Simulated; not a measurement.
Species: the arsenic ion As+. Configuration: [Ar] 3d10 4s2 4p2 (the NIST ground configuration).

Calculated with a radial shooting solver on a logarithmic mesh with Libxc functionals: scalar-relativistic Kohn-Sham, PBE, spin-polarised, spherical densities, finite nucleus; open shells are filled with parallel spins first; Fermi nuclear charge, rms radius 4.0968 fm.

Energy parts (Ry):
part                        energy
total                  -4520.98043
kinetic                 4608.02912
electron-nucleus      -10875.17299
Hartree                 1912.94358
exchange-correlation    -166.78015

Orbitals (lengths in bohr, moments of r in powers of bohr; <r^-3> diverges for s and p1/2; r(90%) holds 90 % of the orbital's charge):
| orbital | occ. | eigenvalue (Ry) | <r^4> | r(90%) | <r^-3> |
|---|---|---|---|---|---|
| 1s up | 1 | -862.0735 | 0.00001999 | 0.0813 | - |
| 1s down | 1 | -862.0669 | 0.00001999 | 0.0813 | - |
| 2s up | 1 | -109.9830 | 0.004070 | 0.314 | - |
| 2s down | 1 | -109.9802 | 0.004070 | 0.314 | - |
| 2p up | 3 | -96.52840 | 0.002973 | 0.289 | 1106 |
| 2p down | 3 | -96.52265 | 0.002973 | 0.289 | 1106 |
| 3s up | 1 | -14.69766 | 0.2735 | 0.893 | - |
| 3s down | 1 | -14.68909 | 0.2728 | 0.893 | - |
| 3p up | 3 | -10.53640 | 0.3463 | 0.947 | 153.2 |
| 3p down | 3 | -10.52643 | 0.3442 | 0.946 | 153.3 |
| 3d up | 5 | -3.70030 | 0.8023 | 1.14 | 16.89 |
| 3d down | 5 | -3.68418 | 0.7681 | 1.13 | 16.97 |
| 4s up | 1 | -1.77022 | 25.75 | 2.79 | - |
| 4s down | 1 | -1.63243 | 25.98 | 2.79 | - |
| 4p up | 2 | -1.03479 | 62.04 | 3.47 | 10.30 |
| 4p down | 0 | -0.89382 | 68.70 | 3.57 | 10.27 |
| 5s up | 0 | -0.38258 | 1254 | 7.35 | - |

The highest occupied level is 4p up at -14.079 eV. The density falls to 0.001 e/bohr^3 at r = 3.94 bohr. Summed over all electrons, <r^2> = 29.83 bohr^2, which gives a Langevin (diamagnetic) susceptibility term of -23.6 x 10^-6 cm^3/mol. The spin density at the nucleus is -0.9072 e/bohr^3 (1s -0.1637, 2s 0.0684, 3s 0.0202, 4s -0.8320). For comparison, the ionisation energy in NIST's Atomic Spectra Database is 18.589 eV (measured). In exact Kohn-Sham theory the highest level is minus the ionisation energy, but local and semilocal functionals leave it too shallow, through self-interaction and a potential that decays too fast; potentials with the right tail come closer. The electron density at the nucleus is 3.601e+04 e/bohr^3 (large components only). Spin moment in Bohr magnetons: 2.

Run time: the calculation behind this needed 0.28 s (wall time) on one thread of Intel Xeon Platinum 8259CL. The host was shared with other jobs.
